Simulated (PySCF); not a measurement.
Input of a run (PBE0-D3(BJ)/def2-SVP geometry optimisation, gas phase, def2 core potentials past Kr (PySCF 2.14.0)), started from GFN2-xTB:
```
{"job": {"xc": "PBE0", "basis": "def2-SVP", "d3": "d3bj", "grid": 1, "maxiter": 30, "shake": 0.03, "kind": "geom"}, "charge": 0, "multiplicity": 1}
Mo     0.063280    -0.076090     0.014230
C     -0.031470    -0.012410     1.975070
O     -0.093560    -0.001350     3.090010
C      0.107420     0.016970    -1.988420
O     -0.001530     0.002760    -3.144030
C      1.970300     0.017060    -0.004390
O      3.145280    -0.009110    -0.006310
C     -1.931030     0.002500    -0.026790
O     -3.117320    -0.011640     0.033640
C     -0.014090     1.972960     0.037570
O     -0.038090     3.106100     0.039770
C      0.031700    -1.976610     0.022790
O     -0.060250    -3.083240    -0.020960
```

Output (energies in Eh, forces in Eh/bohr):
```
step   0  E = -747.04030922  max force = 0.124521
step   1  E = -747.07668168  max force = 0.032395
step   2  E = -747.07836399  max force = 0.012116
step   3  E = -747.07972347  max force = 0.009066
step   4  E = -747.07994318  max force = 0.002411
step   5  E = -747.07998000  max force = 0.000661
step   6  E = -747.07999606  max force = 0.001533
step   7  E = -747.08000714  max force = 0.000725
step   8  E = -747.08000848  max force = 0.000237
optimisation converged
```

Question: Summarise the run.

Answer: The energy falls by 1.080 eV over 9 energy and gradient evaluations, the largest force component goes from 0.1245 to 2.4e-04 Eh/bohr, and the atoms move by 0.097 Å rms after alignment. The bond that changes most is Mo1–C12 (ends: molybdenum bonded to 6 C; carbon bonded to Mo and O), which lengthens by 0.152 Å. Bonds longer at the end by more than 0.005 Å: 8 of 12; shorter: 3. Among the angles that change most is Mo1–C4–O5, from 172.6° to 179.9°. The energy never rose by more than 1e-6 Eh on the way. The first step brought 92 % of the lowering.

Question: What are the final bond lengths?

Answer: Mo1–C2 2.053 Å, Mo1–C4 2.053 Å, Mo1–C6 2.053 Å, Mo1–C8 2.053 Å, Mo1–C10 2.053 Å, Mo1–C12 2.053 Å, C2–O3 1.141 Å, C4–O5 1.141 Å, C6–O7 1.141 Å, C8–O9 1.141 Å, C10–O11 1.141 Å, C12–O13 1.141 Å. Numbering counts from 1 in the input's order; the species is Mo(CO)6 (`[O+]#[C-]->[Mo](<-[C-]#[O+])(<-[C-]#[O+])(<-[C-]#[O+])(<-[C-]#[O+])<-[C-]#[O+]`).

The run used 199 basis functions and 74 SCF cycles in all.

No frequency check.

Timing: the PBE0-D3(BJ)/def2-SVP geometry optimisation behind this (13 atoms in its input) needed 2.1 min on 2 threads of Intel Xeon Platinum 8375C, with a peak memory of 1 GiB. The host was shared, so the time is rough.
